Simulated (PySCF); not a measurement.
`[H][Al]([H])([H])<-[S]1CCCC1`, C4H11AlS

Geometry (Å), atoms numbered from 1 in this order:
```xyz
17

Al    0.767    1.250   -2.014
S     0.670    1.221    0.423
C     1.220   -0.512    0.554
C     0.058   -1.238    1.207
C    -1.197   -0.737    0.500
C    -1.107    0.783    0.430
H     2.133   -0.533    1.144
H     1.423   -0.886   -0.456
H     0.169   -2.318    1.111
H     0.016   -0.981    2.268
H    -1.226   -1.147   -0.510
H    -2.103   -1.042    1.025
H    -1.562    1.185   -0.480
H    -1.546    1.267    1.301
H     2.332    1.141   -2.057
H     0.002    2.613   -2.132
H    -0.049   -0.063   -2.314
```

Method: GIAO PBE0/def2-SVP magnetisability, rotational g tensor and spin-rotation constants, non-relativistic, gas phase in PySCF 2.14.0. Geometry: GFN2-xTB.

(1) What are the magnetisability and the molar susceptibility?

(2) Split it along the inertial axes a, b, c into diamagnetic and paramagnetic parts about the centre of mass, with the quadrupole moment.

(3) And the rotational g tensor?

## Answers

(1) Isotropic -1396 × 10⁻³⁰ J/T², or -84.1 × 10⁻⁶ cm³/mol; principal values -1424, -1386, -1380 × 10⁻³⁰ J/T², anisotropy 41 × 10⁻³⁰ J/T² (root of half the summed squared differences of the principal values). The susceptibility is in cgs units.

(2) 
```
axis  χ (10⁻⁶ cm³/mol)  diamagnetic (10⁻⁶ cm³/mol)  paramagnetic (10⁻⁶ cm³/mol)  summed x² of all electrons (Å²)  quadrupole Θ (D Å)
   a             -85.0                      -466.3                        381.2                            151.9               -3.68
   b             -83.5                      -849.4                        765.9                             61.6               +3.58
   c             -83.8                      -905.4                        821.7                             48.3               +0.10
```
Anisotropies 2χaa − χbb − χcc = -2.8 and 2χbb − χaa − χcc = +1.9 × 10⁻⁶ cm³/mol. Θ is traceless in Buckingham's convention.

(3) 
```csv
axis,rotational constant (GHz),g,nuclear part,electronic part
a,3.6090,-0.0209,0.6254,-0.6464
b,1.6474,-0.0141,0.5787,-0.5928
c,1.5570,-0.0116,0.5894,-0.6010
```
Asymmetric top; isotopes 27Al, 12C, 1H, 32S; no vibrational averaging.

Run time: the PySCF run behind this (17 atoms in its input) took 16 s of wall time on one thread of Arm Neoverse V2, with a peak memory of 0.72 GiB. The host was shared with other jobs.
